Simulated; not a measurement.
# Abstraction of F: C2H2FI + C3H6F → C2H2I + C3H6F2

Species: C2H2FI `F/C=C/I`, singlet; C3H6F `C[CH]CF`, doublet; C2H2I `[H]/[C]=C\I`, doublet; C3H6F2 `CC(F)CF`, singlet. A radical takes F: the energy is the difference in strength between two C–F bonds in different surroundings.

Shapes, held fixed at every level: PBE0-D4/def2-TZVP. Flexible molecules stand in one conformer, not always the lowest. Programs: an electronic-structure code. The zero-point and thermal change to 298 K, harmonic and unscaled (PBE0-D4/def2-TZVP), is +0.6 kJ/mol.

```
                level           kind  ΔH(298 K) (kJ/mol)
          HF/def2-SVP   Hartree–Fock               +13.4
        HF/def2-TZVPP   Hartree–Fock               +11.1
     SPW92/def2-TZVPP            LDA               +29.6
    PBE-D4/def2-TZVPP            GGA               +28.7
  BHLYP-D4/def2-TZVPP  global hybrid               +25.1
r2SCAN0-D4/def2-TZVPP  global hybrid               +26.5
    B2PLYP/def2-TZVPP  double hybrid               +24.4
```

B2PLYP/def2-TZVPP gives ΔH(298 K) = +24.4 kJ/mol; the levels span +11.1 to +29.6. The median of the levels is +25.1. No measured value is set beside it here. Spin contamination: C2H2I (⟨S²⟩ up to 0.98). Open shells run unrestricted. For atoms past krypton def2 sets carry core potentials with scalar relativity. Outer-core shells of I are correlated, in sets that cover them unevenly.

Run times: 32 timed runs behind this (inputs of 5 to 11 atoms) needed 0.75 s to 1.8 min of wall time each (median 3.3 s), on 2 to 4 threads (processor not recorded). For example: PBE-D4/def2-TZVPP single point (4 runs), 1.2 to 2.2 s each; PBE0-D4/def2-TZVP vibrational analysis (4 runs), 40 to 93 s each. The times give a sense of scale, and aren't a controlled comparison. The program was a development build.
